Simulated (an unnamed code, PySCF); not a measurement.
Reaction 2 R1 → P1, each structure at its B3LYP-D3(BJ)/def2-TZVP stationary point, reached from a drawn start (curvature not checked).
R1, Br2Cu (SMILES [Br][Cu][Br]) (charge 0, multiplicity 2):
```xyz
3

Cu     0.000     0.000    -0.002
Br     2.224    -0.004     0.009
Br    -2.224     0.004    -0.007
```
P1, Br4Cu2 (SMILES [Br][Cu]1<-[Br][Cu]([Br])<-[Br]1) (charge 0, multiplicity 3):
```
atom    x (Å)    y (Å)    z (Å)
----  -------  -------  -------
Cu     1.6164  -0.2127   0.0001
Cu    -1.6152  -0.2236   0.0063
Br    -0.0054   1.5686  -0.0150
Br     0.0066  -1.9907   0.0283
Br     3.7687   0.4404  -0.0162
Br    -3.7710   0.4180  -0.0036
```

| level | reaction energy (kcal/mol) | cost |
|---|---|---|
| HF/def2-TZVPP | -18.79 | - |
| SVWN5/def2-TZVPP | -38.49 | ×1 |
| PBE-D4/def2-TZVPP | -31.96 | ×1 |
| BLYP/def2-TZVPP | -19.95 | ×2 |
| BLYP-D3(BJ)/def2-TZVPP | -29.14 | ×2 |
| BLYP-D4/def2-TZVPP | -28.60 | ×2 |
| r2SCAN/def2-TZVPP | -34.98 | ×2 |
| r2SCAN-D4/def2-TZVPP | -35.97 | ×2 |
| B97M-V/def2-TZVPP | -32.91 | ×4 |
| BHLYP/def2-TZVPP | -34.36 | ×2 |
| BHLYP-D3(BJ)/def2-TZVPP | -41.56 | ×2 |
| BHLYP-D4/def2-TZVPP | -41.42 | ×2 |
| CAM-B3LYP-D4/def2-TZVPP | -37.50 | ×3 |
| B2PLYP/def2-TZVPP | -47.28 | ×2 |
| B2PLYP-D3(BJ)/def2-TZVPP | -51.71 | ×2 |
| B2PLYP-D4/def2-TZVPP | -50.30 | ×2 |
| SCS-MP2/def2-SVP | -37.17 | - |
| SCS-MP2/def2-QZVPP | -31.91 | - |
| CCSD/def2-SVP | -46.83 | - |
| CCSD(T)/def2-SVP | -50.84 | ×3 |

P less R. No zero-point or thermal terms; open shells are unrestricted; no spin–orbit coupling. One arrangement of each flexible species, with no search for the lowest. The spin states of the d-block species are the ones drawn and need not be the lowest.

Frozen-core correlation throughout. In cc and def2 sets filled d and f shells under p-block atoms count as core.

Doubts at one or more of the structures used: T1 above 0.05 (CCSD/def2-SVP, CCSD(T)/def2-SVP).

Codes used: unnamed code (Gaussian basis) for Hartree–Fock, density functionals and correlated methods; PySCF for the D3/D4 terms. All values are computed, each at the level named.

Costs are rough ratios of core time to PBE/def2-TZVPP (about 4 min over the structures, on one shared machine); a dash marks a level with no comparable run of its own.

The unnamed code is an electronic-structure program.
